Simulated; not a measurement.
Reaction (substitution at a C–C bond): `BOC(C)F` + `[NH2][Al]([OH])[SiH3]` → `C[O][Al]([NH2])[SiH3]` + `BOCF`

Program: an electronic-structure code. Geometries: PBE0-D4/def2-TZVP. ΔE: electronic, gas phase. CCSD(T)/CBS adds triple-zeta CCSD(T) − MP2 to the extrapolated MP2 energy (def2 sets, frozen cores). Functionals use def2-TZVPP. B3LYP here is the variant with VWN-RPA as its local correlation; programs differ in this. One conformer a species, not always the lowest.

```csv
level,ΔE (kJ/mol)
B3LYP-D4,78.3
SCS-MP2/def2-TZVPP,84.1
HF/def2-QZVPP,74.0
SCS-MP2/def2-QZVPP,86.3
```

Question: What does CCSD(T)/CBS give? (An estimate is asked.)

Answer: Computed: +89.4 kJ/mol. The listed levels differ from it by -11.1, -5.3, -15.4, -3.1 kJ/mol.

Largest T1 diagnostic among the species: 0.013.

In def2-TZVPP, CCSD(T) changes the Hartree–Fock value by +11.5 kJ/mol (the triples alone add +1.1 kJ/mol) and MP2 changes it by +16.4 kJ/mol.

CCSD(T)/CBS has its own doubt, a few kJ/mol and more with outer-core shells, so smaller differences from it don't rank the levels.

Wall-clock times of runs on species here (8 to 13 atoms): PBE0-D4/def2-TZVPP single point (4 runs), 1.6 to 4.1 s each on 2 to 4 threads; PBE0-D4/def2-TZVP vibrational analysis (2 runs), 76 s to 2.8 min each on 2 threads. They ran on Arm Neoverse V1 or Arm Neoverse V2. The hosts were shared, so the times are rough. The program was a development build.
